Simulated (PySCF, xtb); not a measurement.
Al(H)3(OMe2) (C2H9AlO), SMILES COC.[AlH3] (of its parts, which are bonded in the computed structure), neutral, multiplicity 1.

Harmonic wavenumbers (cm⁻¹) from GFN2-xTB run with xtb 6.7.1 at its own minimum, in rising order: 119, 177, 184, 230, 274, 296, 447, 473, 501, 772, 779, 788, 938, 1059, 1116, 1136, 1152, 1216, 1389, 1398, 1444, 1456, 1466, 1476, 1630, 1646, 1647, 2955, 2957, 2963, 2964, 2996, 3025.

**Question.** What does B3LYP-D3(BJ)/def2-SVP (PySCF) give at its own minimum? (The exact figures need the calculation; the answer reports its results.)

**Answer.** 81, 106, 191, 223, 242, 304, 467, 521, 527, 776, 783, 791, 935, 1099, 1158, 1183, 1198, 1275, 1443, 1461, 1464, 1466, 1475, 1491, 1851, 1870, 1882, 3025, 3031, 3115, 3118, 3174, 3175. Paired by order, the mean absolute difference is 65 cm⁻¹ and the zero-point energies are 61.6 and 64.2 kcal/mol.
